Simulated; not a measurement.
Reaction (substitution at a C–Si bond): `[SiH3]C1=C[SiH2]O1` + NH₃ → `NC1=C[SiH2]O1` + SiH₄

Program: an electronic-structure code. Geometries: PBE0-D4/def2-TZVP. ΔE: electronic, gas phase. CCSD(T)/CBS is the MP2 limit (def2-TZVPP, def2-QZVPP) plus CCSD(T) − MP2 in def2-TZVPP, frozen cores. This one scheme is used for every species. Functionals use def2-TZVPP. Each species was taken in one conformer, which may not be the lowest.

`[SiH3]C1=C[SiH2]O1`:

Cartesian coordinates in Å:
```
Si 1.546 0.219 -1.252
C 0.103 0.002 -0.069
C -1.108 0.593 0.006
Si -1.341 -0.501 1.456
O 0.233 -0.935 0.962
H 2.750 0.643 -0.495
H 1.823 -1.068 -1.937
H 1.166 1.258 -2.241
H -1.518 1.354 -0.636
H -1.366 0.074 2.824
H -2.290 -1.639 1.381
```

NH₃:

Cartesian coordinates in Å:
```
N 0.047 -0.026 -0.277
H 0.302 -0.865 0.229
H 0.580 0.736 0.124
H -0.929 0.156 -0.077
```

`NC1=C[SiH2]O1`:

Cartesian coordinates in Å:
```
N -1.703 0.311 0.737
C -0.472 0.097 0.220
C 0.654 0.855 0.092
Si 1.360 -0.653 -0.606
O -0.250 -1.171 -0.254
H -1.989 1.262 0.884
H -2.419 -0.343 0.472
H 0.811 1.882 0.371
H 1.654 -0.774 -2.057
H 2.355 -1.466 0.140
```

SiH₄:

```xyz
5

Si    0.000    0.000    0.000
H    -1.303    0.287   -0.651
H     0.055    0.681    1.318
H     1.103    0.497   -0.860
H     0.145   -1.465    0.193
```

CCSD(T)/CBS gives +10.8 kJ/mol.

(1) Another level gave -1.8 kJ/mol. Which?
A. r2SCANh-D4/def2-TZVPP
B. LDA (SPW92)/def2-TZVPP
C. ωB97M-V/def2-TZVPP
D. MP2/def2-TZVPP

(2) What do rigid-rotor, harmonic-oscillator terms from PBE0-D4/def2-TZVP frequencies (298.15 K, 1 bar) make of the CCSD(T)/CBS value? (Best estimate.)

Largest T1 diagnostic among the species: 0.014.

Results:

(1) C. ωB97M-V -1.8, r2SCANh-D4 -7.9, MP2/def2-TZVPP 5.5, LDA (SPW92) -21.1 kJ/mol.

(2) Computed: ΔZPE = -2.3 kJ/mol, ΔH = +5.9 kJ/mol, ΔS = -18 J/(mol·K), ΔG = +11.1 kJ/mol.

From PBE to PBE0 (25 % exact exchange), in def2-TZVPP and without D4, ΔE moves by −3.6 kJ/mol. In def2-TZVPP, CCSD(T) changes the Hartree–Fock value by +19.7 kJ/mol (the triples alone add +2.5 kJ/mol) and MP2 changes it by +19.0 kJ/mol. The D4 term adds +3.8 kJ/mol with B3LYP and +2.3 kJ/mol with PBE0; it sums over pairs of atoms, weighted by their polarisabilities, and B3LYP, whose exchange is more repulsive, gets the larger term.

B3LYP here is the variant with VWN-RPA as its local correlation; programs differ in this.

CCSD(T)/CBS has its own doubt, a few kJ/mol and more with outer-core shells, so smaller differences from it don't rank the levels.

Wall times of runs on species here (4 to 11 atoms): PBE0-D4/def2-TZVPP single point (4 runs), 0.45 to 3.4 s each on 2 to 4 threads; B97M-V/def2-TZVPP single point (4 runs), 1.2 to 8.5 s each on 2 to 4 threads; wB97M-V/def2-TZVPP single point (4 runs), 1.9 to 12 s each on 2 to 4 threads; PBE0-D4/def2-TZVP relaxation (4 runs), 2 to 27 s each on 2 to 4 threads; MP2/def2-QZVPP single point (2 runs), 22 to 24 s each on 4 threads; PBE0-D4/def2-TZVP vibrational analysis (4 runs), 7.5 s to 2.8 min each on 2 to 4 threads. They ran on various AMD EPYC and Arm Neoverse processors (where recorded). Some hosts were shared, and the program was a development build.
